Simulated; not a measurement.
Species: Es4+. Configuration: [Rn] 5f9.

Method: scalar-relativistic Kohn-Sham, PBE, spin-polarised, spherical densities, finite nucleus; open shells are filled with parallel spins first (spin-orbit coupling, left out, can overturn this in heavy ions); Fermi nuclear charge, rms radius 5.85 fm (estimated from 0.836 A^(1/3) + 0.57 fm); computed with a radial shooting solver on a logarithmic mesh with Libxc functionals.

Energy parts (eV):
total: -919512.30
kinetic: 1117407.71
electron-nucleus: -2356475.02
Hartree: 334208.54
exchange-correlation: -14653.53

Orbitals (lengths in bohr, moments of r in powers of bohr; r(max) is where P^2 peaks):
orbital,occ.,eigenvalue (eV),<1/r>,<r^2>,r(max),<r>
1s up,1,-139035.1,140.8,0.0002114,0.007065,0.01220
1s down,1,-139035.1,140.8,0.0002114,0.007065,0.01220
2s up,1,-26796.24,33.25,0.003125,0.04297,0.05115
2s down,1,-26796.21,33.25,0.003125,0.04297,0.05115
2p up,3,-21651.23,26.56,0.002917,0.03757,0.04873
2p down,3,-21651.21,26.56,0.002917,0.03757,0.04873
3s up,1,-6957.480,12.16,0.02005,0.1223,0.1322
3s down,1,-6956.735,12.16,0.02005,0.1223,0.1322
3p up,3,-5552.919,10.31,0.02219,0.1269,0.1382
3p down,3,-5552.127,10.31,0.02219,0.1269,0.1382
3d up,5,-4467.749,9.473,0.01861,0.1042,0.1262
3d down,5,-4467.123,9.474,0.01860,0.1042,0.1262
4s up,1,-1881.095,5.332,0.09106,0.2713,0.2841
4s down,1,-1880.627,5.331,0.09107,0.2713,0.2841
4p up,3,-1423.525,4.594,0.1086,0.2936,0.3093
4p down,3,-1423.141,4.593,0.1085,0.2936,0.3093
4d up,5,-1010.233,4.144,0.1174,0.2960,0.3197
4d down,5,-1009.800,4.144,0.1174,0.2961,0.3197
4f up,7,-589.7640,3.806,0.1117,0.2535,0.3100
4f down,7,-589.0599,3.806,0.1116,0.2536,0.3099
5s up,1,-467.9069,2.460,0.3734,0.5534,0.5781
5s down,1,-465.6679,2.466,0.3721,0.5527,0.5771
5p up,3,-321.7801,2.096,0.4805,0.6189,0.6545
5p down,3,-318.9247,2.102,0.4787,0.6179,0.6532
5d up,5,-180.8712,1.763,0.6459,0.6902,0.7547
5d down,5,-177.5715,1.768,0.6444,0.6886,0.7535
5f up,7,-51.6586,1.255,1.296,0.8344,1.044
5f down,2,-48.4544,1.243,1.341,0.8336,1.059
6s up,1,-103.7242,1.071,1.720,1.149,1.242
6s down,1,-100.9398,1.061,1.746,1.153,1.251
6p up,3,-67.4073,0.8518,2.582,1.375,1.520
6p down,3,-65.4397,0.8391,2.645,1.386,1.538

The highest occupied level is 5f down at -48.454 eV. Summed over all electrons, <r^2> = 44.93 bohr^2, which gives a Langevin (diamagnetic) susceptibility term of -35.6 x 10^-6 cm^3/mol. Spin moment in Bohr magnetons: 5. The electron density at the nucleus is 1.256e+07 e/bohr^3 (large components only).

The calculation behind this took 0.43 s of wall time on one thread (processor not recorded).
